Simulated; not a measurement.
The manganese ion Mn2+, configuration [Ar] 3d4.75 4s0.25 (fractional occupations, a model configuration).

Method: scalar-relativistic Kohn-Sham, LDA (Slater exchange, Perdew-Wang correlation), spin-polarised, spherical densities, finite nucleus; open shells are filled with parallel spins first; Fermi nuclear charge, rms radius 3.7057 fm; computed with a radial shooting solver on a logarithmic mesh with Libxc functionals.

Energy parts (hartree):
part                       energy
total                 -1155.38792
kinetic                1167.62497
electron-nucleus      -2744.44682
Hartree                 470.92640
exchange-correlation    -49.49247

Orbitals (lengths in bohr, moments of r in powers of bohr):
orbital  occ.  eigenvalue (hartree)     <r^2>
1s up       1             -236.4263  0.005005
1s down     1             -236.4254  0.005005
2s up       1             -27.99967   0.09285
2s down     1             -27.91668   0.09250
2p up       3             -23.85966   0.07549
2p down     3             -23.79538   0.07511
3s up       1              -3.91566    0.8366
3s down     1              -3.73238    0.8441
3p up       3              -2.77676    0.9555
3p down     3              -2.59752    0.9705
3d up    4.75              -1.01074     1.582
3d down     0              -0.84456     1.769
4s up    0.25              -0.76632     7.097
4s down     0              -0.69006     7.811
4p up       0              -0.54898     9.872
4p down     0              -0.49150     11.25
5s up       0              -0.28185     35.39
5s down     0              -0.26683     38.73

The highest occupied level is 4s up at -20.853 eV. The configuration is held as typed, so some empty levels lie below it. Spin moment in Bohr magnetons: 5. The density falls to 0.001 e/bohr^3 at r = 3.23 bohr.

Run time: the run behind this took 0.18 s (wall time) on one thread (processor not recorded).
